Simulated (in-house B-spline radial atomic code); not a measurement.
Successive ionisation energies of oganesson; each step leads to the configuration of the next row (after the last: [Kr] 4d10 4f10). Dirac energy differences include first-order Breit, QED and recoil terms. NIST's values go from ground level to ground level; the uncertainty of those that are theory runs from under 0.1 % in few-electron ions to several per cent in heavy many-electron ones. Computed with a B-spline radial code for spherical atoms: Dirac-Hartree-Fock, average of the configuration, finite nuclei.

For ions that NIST doesn't list, the configuration is carried over from the isoelectronic series.

```csv
ion,configuration,ionisation energy (eV),highest orbital,largest mean radius (bohr)
Og55+,[Kr] 4d10 4f14 5s2 5p1,2666.4,5p3/2,0.44085
Og56+,[Kr] 4d10 4f14 5s2,3105.2,5s1/2,0.37877
Og57+,[Kr] 4d10 4f14 5s1,?,?,?
Og58+,[Kr] 4d10 4f14,3717.2,4f7/2,0.24248
Og59+,[Kr] 4d10 4f13,3817.7,4f7/2,0.24134
Og60+,[Kr] 4d10 4f12,?,?,?
Og61+,[Kr] 4d10 4f11,4021.6,4f7/2,0.23944
```

Problem. Fill in the row of Og57+.

Solution. ionisation energy (eV): 3168.2; highest orbital: 5s1/2; largest mean radius (bohr): 0.37726.

Problem. Fill in the row of Og60+.

Solution. ionisation energy (eV): 3919.1; highest orbital: 4f7/2; largest mean radius (bohr): 0.24033.

Cost: 8 timed runs behind this took 0.58 to 1.1 s of wall time each (median 0.92 s), on one thread (processor not recorded).
